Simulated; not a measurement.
Program: an electronic-structure code. Geometries: PBE0-D4/def2-TZVP. ΔE: electronic, gas phase. CCSD(T)/CBS is the MP2 limit (def2-TZVPP, def2-QZVPP) plus CCSD(T) − MP2 in def2-TZVPP, frozen cores. Functionals use def2-TZVPP. For Se, Ti outer-core shells are correlated without core-valence functions, which leaves a few kJ/mol of doubt a bond. Scalar relativity is left out up to krypton. One conformer a species, not always the lowest.

Reaction (redistribution): `C[Se][Ti]([F])([N](C)C)[N](C)C` + `[NH2][Al]([Cl])[Cl]` → `C[Se][Al]([Cl])[Cl]` + `C[N](C)[Ti]([NH2])([F])[N](C)C`

CCSD(T)/CBS gives +32.8 kJ/mol.

Problem. Another level gave +25.6 kJ/mol. Which?
A. MP2/def2-TZVPP
B. SCS-MP2/def2-TZVPP
C. r2SCANh-D4/def2-TZVPP
D. CAM-B3LYP/def2-TZVPP

Solution. D. CAM-B3LYP 25.6, SCS-MP2/def2-TZVPP 42.0, r2SCANh-D4 30.4, MP2/def2-TZVPP 47.0 kJ/mol.

Largest T1 diagnostic among the species: 0.022, so the coupled-cluster value is less sure than usual.

In def2-TZVPP, CCSD(T) changes the Hartree–Fock value by +15.8 kJ/mol (the triples alone add +6.0 kJ/mol) and MP2 changes it by +28.3 kJ/mol. Leaving LDA and LC-ωPBE aside and taking each functional with its dispersion term where it has one, the values, not all of them listed here, spread over 11.9 kJ/mol, from ωB97X-V to B2PLYP. The D4 term adds +4.1 kJ/mol with B3LYP and +2.7 kJ/mol with PBE0; it sums over pairs of atoms, weighted by their polarisabilities, and B3LYP, whose exchange is more repulsive, gets the larger term.

B3LYP here is the variant with VWN-RPA as its local correlation; programs differ in this.

CCSD(T)/CBS has its own doubt, a few kJ/mol and more with outer-core shells, so smaller differences from it don't rank the levels.

Wall times of runs on species here (6 to 25 atoms): LC-wPBE/def2-TZVPP single point (3 runs), 2.3 to 3.1 s each on 4 to 11 threads, plus one NVIDIA H100 GPU for 2 of the runs; PBE0-D4/def2-TZVP vibrational analysis (2 runs), 55 s to 2.9 min each on 2 to 4 threads. They ran on AMD EPYC 7R13 or Arm Neoverse V1 (where recorded). Some hosts and some GPUs were shared, so the times are rough. The program was a development build.
